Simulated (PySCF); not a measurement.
Isomers of C2H6O2Si. The calculation used TDDFT wB97X-D/def2-SVPD, vertical, gas phase, core orbitals frozen in the response in PySCF 2.14.0, density-fitted response routines. Geometries: PBE0-D3(BJ)/def2-SVP; one conformer of each isolated species. Triplets are in the Tamm–Dancoff approximation.

A. `C[SiH2]OC=O`
B. `[SiH2](OC=C)O`
C. `O(C(=O)C)[SiH3]`

Lowest singlet levels (six at most, fewer where fewer were computed) with oscillator strengths:

1. 210 nm (f 0.001); 159 nm (f 0.023); 152 nm (f 0.003); 150 nm (f 0.100); 148 nm (f 0.001); 147 nm (f 0.030); T1 5.44 eV
2. 183 nm (f 0.125); 177 nm (f 0.056); 170 nm (f 0.116); 162 nm (f 0.000); 161 nm (f 0.037); 153 nm (f 0.019); T1 4.43 eV
3. 212 nm (f 0.001); 153 nm (f 0.037); 151 nm (f 0.000); 147 nm (f 0.004); 145 nm (f 0.087); 143 nm (f 0.053); T1 5.34 eV

Question: Match each spectrum to its molecule.

Answer: 1 = C, 2 = B, 3 = A.
- A: S1 at 5.84 eV, HOMO→LUMO (98%); S1 has the pattern of n→π* at C=O; HOMO -10.40 and LUMO 1.68 eV.
- B: S1 at 6.78 eV, HOMO→LUMO (62%), HOMO→LUMO+1 (29%); Löwdin shares by element: HOMO carbon 66%, oxygen 22% or more; LUMO oxygen 29% or more, silicon 28%, hydrogen 20% or more (atoms not listed hold the other 24%); HOMO -8.87 and LUMO 1.67 eV.
- C: S1 at 5.91 eV, HOMO→LUMO (96%); Löwdin shares by element: HOMO oxygen 79%, carbon 16%; LUMO carbon 45%, oxygen 40% (atoms not listed hold the other 15%); HOMO -10.27 and LUMO 1.74 eV; point group Cs.
A and C have S1 within 0.08 eV of each other; their strongest listed levels stand at 8.54 eV (f 0.087) and 8.28 eV (f 0.100).

Cost: 3 timed runs behind this (TDDFT wB97X-D/def2-SVPD; inputs of 11 atoms) took 26 s to 1.8 min of wall time each, on one thread of AMD EPYC (where recorded). Some hosts were shared with other jobs.
